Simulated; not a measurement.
Exchange energies: the exact (Fock) value of the Kohn-Sham orbitals and density-functional approximations, in hartree. Species: Lr+ [Rn] 5f14 7s2; Cm3+ [Rn] 5f7. Calculated with a radial shooting solver on a logarithmic mesh with Libxc functionals: non-relativistic Kohn-Sham, r2SCAN, spin-polarised, spherical densities, point nucleus; meta-GGA in the generalised Kohn-Sham scheme. Every spin shell is full or empty, so the densities are truly spherical. Functionals are evaluated on that one density, not self-consistently.

functional       Lr+      Cm3+
exact       -519.692  -462.004
LDA          -502.21   -445.72
PBEsol       -511.40   -454.21
revPBE       -518.46   -460.72
RPBE         -518.60   -460.85
WC           -516.92   -459.26
SOGGA        -511.37   -454.17
EV93         -516.87   -459.37
revTPSS      -515.21   -457.83
MS2          -516.28   -458.83

Cost: of two timed runs behind this, the shorter took 0.44 s of wall time and the longer 0.48 s, on one thread (processor not recorded).
